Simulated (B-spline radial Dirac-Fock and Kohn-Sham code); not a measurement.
Magnetic form factor of the 5f shell of Cm

System: the Cm atom, [Rn] 5f8 6d1 7s1 (an excited configuration).

The run's input, task.json:

```json
{"items": [{
  "Z": 96,
  "q": 0,
  "cfg": [[1, 0, 2], [2, 0, 2], [2, 1, 6], [3, 0, 2], [3, 1, 6], [3, 2, 10], [4, 0, 2], [4, 1, 6], [4, 2, 10], [4, 3, 14], [5, 0, 2], [5, 1, 6], [5, 2, 10], [5, 3, 8], [6, 0, 2], [6, 1, 6], [6, 2, 1], [7, 0, 1]],
  "A": 247,
  "rrms": 5.8153,
  "do": ["scatter"],
  "s": [0.0, 0.05, 0.1, 0.15, 0.2, 0.25, 0.3, 0.35, 0.4, 0.45, 0.5, 0.6, 0.7, 0.8, 0.9, 1.0, 1.1, 1.2, 1.4, 1.6, 1.8, 2.0, 2.5, 3.0, 3.5, 4.0, 5.0, 6.0],
  "pz": [0, 0.1, 0.14, 0.21, 0.3, 0.44, 0.63, 0.92, 1.3, 1.9, 2.8, 4.0, 5.8, 8.4, 12.0, 18.0, 26.0, 37.0, 54.0, 77.0, 110.0],
  "hv_scatter": [1000, 2000, 8047.8, 17479.3, 20000, 100000, 200000, 500000]
}]}
```

Launch: `python xray_run.py task.json out`

Calculated with a radial atomic solver, using Dirac-Fock orbitals of the configuration average with a finite nucleus. ⟨j_K⟩ is the integral of the 5f radial density with the spherical Bessel function j_K(4πsr), s = sin θ/λ.

```
s (Å⁻¹)     ⟨j0⟩     ⟨j2⟩    ⟨j4⟩    ⟨j6⟩
      0   1.0000   0.0000  0.0000  0.0000
   0.05   0.9637   0.0143  0.0001  0.0000
    0.1   0.8655   0.0514  0.0017  0.0001
   0.15   0.7300   0.0982  0.0067  0.0004
    0.2   0.5823   0.1424  0.0160  0.0017
   0.25   0.4411   0.1766  0.0287  0.0041
    0.3   0.3170   0.1979  0.0434  0.0080
   0.35   0.2146   0.2064  0.0584  0.0131
    0.4   0.1345   0.2040  0.0722  0.0192
   0.45   0.0748   0.1932  0.0839  0.0258
    0.5   0.0327   0.1767  0.0929  0.0326
    0.6  -0.0114   0.1350  0.1022  0.0454
    0.7  -0.0217   0.0925  0.1009  0.0553
    0.8  -0.0155   0.0566  0.0919  0.0613
    0.9  -0.0038   0.0298  0.0783  0.0635
      1   0.0075   0.0120  0.0631  0.0621
    1.1   0.0160   0.0017  0.0481  0.0580
    1.2   0.0211  -0.0031  0.0347  0.0522
    1.4   0.0226  -0.0029  0.0147  0.0381
    1.6   0.0176   0.0023  0.0037  0.0245
```

Radial moments of the shell: ⟨r²⟩ = 2.023, ⟨r⁴⟩ = 10.10, ⟨r⁶⟩ = 121.5 in powers of bohr.
